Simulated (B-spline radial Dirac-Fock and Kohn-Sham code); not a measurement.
Relativistic shifts of the levels of Sg⁴⁺

System: seaborgium as Sg⁴⁺, configuration [Rn] 5f14 6d2 (predicted ground configuration).

Both columns are ΔSCF binding energies of the configuration average from a B-spline atomic structure program: non-relativistic Hartree-Fock with a point nucleus, and Dirac-Fock with a finite nucleus and the Coulomb interaction alone, averaged over the two j levels with weights 2j+1.

| shell | Hartree-Fock (eV) | Dirac-Fock (eV) | shift (eV) | shift (%) |
| --- | --- | --- | --- | --- |
| 1s | 135556.8 | 166014.6 | +30457.76 | +22.47 |
| 2s | 24390.5 | 33054.7 | +8664.25 | +35.52 |
| 2p | 23681.9 | 26717.0 | +3035.04 | +12.82 |
| 3s | 6536.4 | 8818.7 | +2282.33 | +34.92 |
| 3p | 6180.1 | 7067.1 | +887.01 | +14.35 |
| 3d | 5521.0 | 5492.3 | -28.70 | -0.52 |
| 4s | 1844.3 | 2505.5 | +661.19 | +35.85 |
| 4p | 1670.3 | 1921.7 | +251.36 | +15.05 |
| 4d | 1346.0 | 1336.4 | -9.63 | -0.72 |
| 4f | 890.4 | 822.6 | -67.87 | -7.62 |
| 5s | 472.8 | 654.2 | +181.42 | +38.37 |
| 5p | 397.7 | 460.2 | +62.52 | +15.72 |
| 5d | 262.3 | 255.0 | -7.35 | -2.80 |
| 5f | 92.86 | 77.46 | -15.39 | -16.58 |
| 6s | 106.7 | 143.9 | +37.17 | +34.84 |
| 6p | 81.16 | 91.05 | +9.89 | +12.18 |
| 6d | 47.08 | 44.79 | -2.29 | -4.87 |

Relativity binds 1s, 2s, 2p, 3s, 3p, 4s, 4p, 5s, 5p, 6s, 6p more strongly, among those listed most of all 5s in relative terms, and 3d, 4d, 4f, 5d, 5f, 6d more weakly, because the contracted s and p shells screen the nucleus better.

Values without a named source are computed, but for edge energies of neutral atoms, which are taken from tables.
